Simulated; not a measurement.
The numbers below are computed, except where a source is named.
Problem. Species: Ac XXVI. Configuration: [Kr] 4d10 4f14 5s2 5p2. Level of theory: scalar-relativistic Kohn-Sham, BLYP, spin-polarised, spherical densities, finite nucleus; open shells are filled with parallel spins first (spin-orbit coupling, left out, can overturn this in heavy ions); Fermi nuclear charge, rms radius 5.6697 fm (a radial shooting solver on a logarithmic mesh with Libxc functionals). Some entries of the table are withheld. Estimate them.

| orbital | occ. | eigenvalue (hartree) | <r^2> (bohr^2) |
|---|---|---|---|
| 1s up | 1 | -3956.012 | 0.0002873 |
| 1s down | 1 | -3955.990 | 0.0002873 |
| 2s up | 1 | -749.5706 | 0.004308 |
| 2s down | 1 | -749.5591 | 0.004308 |
| 2p up | 3 | -633.6742 | 0.003788 |
| 2p down | 3 | -633.6566 | 0.003788 |
| 3s up | 1 | -204.0072 | 0.02756 |
| 3s down | 1 | -203.9934 | 0.02756 |
| 3p up | 3 | -171.5112 | 0.02918 |
| 3p down | 3 | -171.4958 | 0.02918 |
| 3d up | 5 | -141.8508 | 0.02421 |
| 3d down | 5 | -141.8357 | 0.02421 |
| 4s up | 1 | -67.29435 | 0.1272 |
| 4s down | 1 | -67.26809 | 0.1271 |
| 4p up | 3 | -56.57860 | 0.1465 |
| 4p down | 3 | -56.54986 | 0.1463 |
| 4d up | 5 | (1) | 0.1588 |
| 4d down | 5 | (2) | 0.1584 |
| 4f up | 7 | -33.19865 | 0.1564 |
| 4f down | 7 | -33.16172 | 0.1556 |
| 5s up | 1 | (3) | 0.4891 |
| 5s down | 1 | (4) | 0.4880 |
| 5p up | 2 | (5) | 0.5760 |
| 5p down | 0 | (6) | 0.5764 |

Solution. 
(1) 4d up eigenvalue (hartree): -45.30341
(2) 4d down eigenvalue (hartree): -45.27008
(3) 5s up eigenvalue (hartree): -30.12315
(4) 5s down eigenvalue (hartree): -29.95273
(5) 5p up eigenvalue (hartree): -26.36993
(6) 5p down eigenvalue (hartree): -26.18879

Timing: the run behind this took 0.24 s on one thread (processor not recorded).
